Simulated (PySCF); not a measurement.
These 2 structures share the formula C3H7BrSi. The calculation used PBE0-D3(BJ)/def2-SVP geometry optimisation, gas phase in PySCF. Energies are electronic, without zero-point or thermal terms, for one conformer each. No frequencies were run at this level. Point groups hold within 0.08 Å.

Problem. Rank from lowest to highest electronic energy at this level (kJ/mol).
A. `[Br:1][SiH2:2][CH:3]1[CH2:4][CH2:5]1` with Br1–Si2–C3–C4 -36°
B. `[Br:1][SiH:2]1[CH2:3][CH2:4][CH2:5]1` with Br1–Si2–C3–C4 136°, Si2–C3–C4–C5 -23°, C3–C4–C5–Si2 23°, Br1–Si2–C5–C4 -136°

Solution. B (0.0), A (44.1).

As drawn, the lower has a four-membered ring, which the higher lacks; the higher has a three-membered ring, which the lower lacks.

```
       SMILES       E (Eh)  E rel (kJ/mol)  dipole (D)  point group     A, B, C (MHz)
 Br[SiH]1CCC1  -2981.17574             0.0        1.90           Cs  7268, 1189, 1119
Br[SiH2]C1CC1  -2981.15894            44.1        2.00           Cs  4570, 1439, 1214
```

Of two timed runs behind this (PBE0-D3(BJ)/def2-SVP geometry optimisation; inputs of 12 atoms), the shorter took 35 s of wall time and the longer 92 s, on one thread of Arm Neoverse V1 or Intel Xeon Platinum 8488C. The hosts were shared with other jobs.
